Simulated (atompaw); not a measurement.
PBE PAW (atompaw) dataset for cadmium (Cd), scalar-relativistic all-electron reference.

atompaw 4.2.0.5 input, output lines left out:

```
Cd 48
GGA-PBE scalarrelativistic loggrid 1500 logderivrange -2 5 176
5 5 4 0 0 0
5 1 0
0 0 0
c
c
c
c
v
c
c
c
v
c
c
2
3.00 2.40 2.10 2.70
y
1.4
n
y
0.75
n
y
0.1
n
custom rrkj gramschmidtortho sinc
3 -0.5 troulliermartins
2.45
3.00
3.00
3.00
3.00
```

All-electron outer shells of the reference configuration (PBE, scalar-relativistic, ld1.x):

```csv
shell,level (eV),outermost node (bohr),outermost maximum (bohr)
4p,-66.97,0.43,0.84
4d,-11.73,0.42,0.98
5s,-5.66,1.07,2.35
5p,-1.18,1.20,3.33
```

Calculated quality:

* Cutoffs needed: 6 Ry and 6 Ry (the cutoffs (Ry, on a coarse ladder) from which the occupation-weighted sum of valence levels, in a spherical-Bessel basis at the reference potential, stays within 10 and 1 mRy of its value at 400 Ry)
* Ghost test: ghost state, extra bound levels that the all-electron valence spectrum of the same l lacks: s at -66.2 eV; a true bound ghost makes a file unfit for plane-wave use (spherical-Bessel basis up to 400 Ry, 20 bohr box)
* Lowest eigenvalue of the overlap operator: 0.16 (s channel)
* Overlap eigenvalues printed by atompaw (projector basis): 0.0282, 0.0293, 0.937, 7.05, 40.5
* Share of each valence orbital outside the PAW sphere: 5s 39 %, 5p 76 %

Generation and tests took about 4.3 s on one core of a shared server CPU.
